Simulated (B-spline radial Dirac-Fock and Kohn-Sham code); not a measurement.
# Md⁵⁺: non-radiative channels of the L2 vacancy

System: Md⁵⁺ in the configuration [Rn] 5f10.

These are calculated numbers from a B-spline atomic structure program; the model is one-electron (LDA, Dirac) transition rates at Dirac-Fock energies. Kinetic energies are configuration averages from the vacuum level; the two-hole energies are estimated from single-hole states.

```
transition  kinetic energy (eV)  width (meV)  share (%)
   L2-L3M3                303.2          213        3.7
   L2-L3M4                949.3         1280       22.1
   L2-L3M5               1236.7          274        4.7
   L2-L3N2               4105.8          274        4.7
   L2-L3N4               4830.0          268        4.6
   L2-M1M2              12801.5          170        2.9
   L2-M2M3              14680.7          371        6.4
   L2-M2M5              15613.7          213        3.7
   L2-M3M4              16796.7          174        3.0
   L2-M4M5              17728.3          462        7.9
```

Coster-Kronig rates are the weakest part of this model and often come out 1.5 to 2.5 times too large. The listed channels hold 64 % of the non-radiative rate. Summed by principal shells, of 5.81 eV in all: LMM 32.8 %, LLM 30.4 %, LMN 15.1 %, LLN 12.1 %, LMO 3.5 %, LLO 2.7 %.
